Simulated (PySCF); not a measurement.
Someone meant to run CASSCF(8,6)/6-31G* in PySCF on C4H6 (SMILES C1[C@H]2C[C@@H]12), singlet, at a GFN2-xTB geometry.

PySCF was given this input:
```python
from pyscf import gto, scf, mcscf
import numpy

mol = gto.Mole()
mol.atom = '''
    C    -0.00784167    1.11611200    0.31081817
    C     0.00437126   -1.10877415    0.33611934
    C     0.74234133    0.00016550   -0.34377631
    C    -0.73861092   -0.00805308   -0.35162749
    H    -0.01393707    1.17992953    1.39377732
    H    -0.01059335    2.08133280   -0.18052822
    H    -0.00115845   -1.14801157    1.42025042
    H     0.01227604   -2.08489068   -0.13315037
    H     1.50009494   -0.00423893   -1.09685445
    H    -1.48824206   -0.02082279   -1.11269693
'''
mol.basis = '6-31g*'
mol.verbose = 4
mol.build()

mf = scf.RHF(mol)
mf.kernel()
mc = mcscf.CASSCF(mf, 6, 9)
mc.fix_spin_(ss=0.0)
mc.kernel()
occ = numpy.linalg.eigvalsh(mc.fcisolver.make_rdm1(mc.ci, mc.ncas, mc.nelecas))[::-1]
ss = mc.fcisolver.spin_square(mc.ci, mc.ncas, mc.nelecas)[0]
print('natural occupations', occ.round(4), ' <S^2>', round(ss, 4))
```

It wrote (shortened):

```
******** <class 'pyscf.scf.hf.RHF'> ********
method = RHF
initial guess = minao
damping factor = 0
level_shift factor = 0
DIIS = <class 'pyscf.scf.diis.CDIIS'>
diis_start_cycle = 1
diis_space = 8
diis_damp = 0
SCF conv_tol = 1e-09
SCF conv_tol_grad = None
SCF max_cycles = 50
direct_scf = True
direct_scf_tol = 1e-13
Set gradient conv threshold to 3.16228e-05
Initial guess from minao.
init E= -156.182404766669
  HOMO = -0.228900655251691  LUMO = 0.172193778523372  gap/eV = 10.91434
cycle= 1 E= -154.829961306224  delta_E= 1.35  |g|= 0.323  |ddm|= 2.75
  HOMO = -0.372226853679169  LUMO = 0.245012019705983  gap/eV = 16.79593
cycle= 2 E= -154.867166756867  delta_E= -0.0372  |g|= 0.0889  |ddm|= 0.345
  HOMO = -0.346174269555926  LUMO = 0.263081254209476  gap/eV = 16.57869
cycle= 3 E= -154.869737229849  delta_E= -0.00257  |g|= 0.0328  |ddm|= 0.113
  HOMO = -0.357523628828812  LUMO = 0.259775518693299  gap/eV = 16.79757
cycle= 4 E= -154.870042505486  delta_E= -0.000305  |g|= 0.00382  |ddm|= 0.0387
  HOMO = -0.357105044590554  LUMO = 0.259808870540201  gap/eV = 16.78708
cycle= 5 E= -154.870047889995  delta_E= -5.38e-06  |g|= 0.000846  |ddm|= 0.00744
  HOMO = -0.357153245927163  LUMO = 0.259850381193378  gap/eV = 16.78952
cycle= 6 E= -154.8700482522  delta_E= -3.62e-07  |g|= 0.000221  |ddm|= 0.00226
  HOMO = -0.357130619171638  LUMO = 0.259866746003802  gap/eV = 16.78935
cycle= 7 E= -154.870048274964  delta_E= -2.28e-08  |g|= 6.47e-05  |ddm|= 0.00061
  HOMO = -0.357130550073355  LUMO = 0.259868164270832  gap/eV = 16.78939
cycle= 8 E= -154.870048277302  delta_E= -2.34e-09  |g|= 1.34e-05  |ddm|= 0.000228
  HOMO = -0.357130955977482  LUMO = 0.259868278623982  gap/eV = 16.78940
cycle= 9 E= -154.870048277401  delta_E= -9.89e-11  |g|= 2.05e-06  |ddm|= 5.02e-05
  HOMO = -0.357130841352575  LUMO = 0.259868309008331  gap/eV = 16.78940
Extra cycle  E= -154.870048277403  delta_E= -1.82e-12  |g|= 7.65e-07  |ddm|= 5.68e-06
converged SCF energy = -154.870048277403
Traceback (most recent call last):
  File "input.py", line 25, in <module>
  File "site-packages/pyscf/mcscf/mc1step.py", line 870, in kernel
  File "site-packages/pyscf/mcscf/casci.py", line 875, in check_sanity
  File "site-packages/pyscf/mcscf/casci.py", line 825, in ncore
AssertionError
```

Q: Find the mistake and give the fix.

A: The active electrons leave an odd number for the core. The run stops with an error: `AssertionError`. Mend: 8 active electrons.
```diff
 mf.kernel()
-mc = mcscf.CASSCF(mf, 6, 9)
+mc = mcscf.CASSCF(mf, 6, 8)
 mc.fix_spin_(ss=0.0)
```
The mended run converges to -154.90878 Eh.
